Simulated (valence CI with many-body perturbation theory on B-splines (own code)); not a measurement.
**Th XXVIII in three bases**

Computed by valence CI with perturbative core correlation (CI+MBPT): three valence electrons over a frozen Dirac-Fock core [Kr] 4d10 4f14, a basis of 9 s, 9 p, 8 d, 6 f, 3 g, 1 h functions for each j, with the one-electron correlation potential Σ1, the two-electron term Σ2, the three-electron term Σ3, Breit, model QED; selected CI, second order for the rest, scaled by the run's own slope (own B-spline code, finite nucleus).

No measured spectrum was set against this ion. As an estimate, large intervals hold to a few tenths of a per cent, small ones and those within an open d or f shell to about a per cent. The list stops below the first excitations out of the core.

The reference run has the lowest level (5s^2 5p1/2) J=1/2 and an ionisation energy of 851.767 eV. Its largest variational space holds 4365 state functions.

Levels are named by their leading jj configuration (3d3/2^4 stands for four electrons in 3d with j = 3/2), which in mixed levels can hold well under half, so a name can repeat and another be missing. Letters in brackets count levels of one name in rising energy.

Changed runs:
A. basis 6 s, 6 p, 5 d, 3 f, 1 g
B. basis 5 s, 5 p, 4 d, 2 f

Excitation energies of the reference run in cm⁻¹, and shifts in cm⁻¹:

```
                     Level  Reference       A       B
        (5s^2 5p3/2) J=3/2     489820     -42     -75
        (5s 5p1/2^2) J=1/2     504447     -26     -27
(5s 5p1/2 5p3/2) J=3/2 [a]     932771    -193    -495
    (5s 5p1/2 5p3/2) J=5/2     972588     -86    -140
(5s 5p1/2 5p3/2) J=3/2 [b]    1025090     +10    +156
    (5s 5p1/2 5p3/2) J=1/2    1032790     +20    +142
    Ionisation energy (eV)    851.767  -0.026  -0.065
```

Timing: 3 timed runs behind this took 70 to 81 s of wall time each, on one thread of Arm Neoverse V1. The hosts were shared with other jobs, which can slow a run.
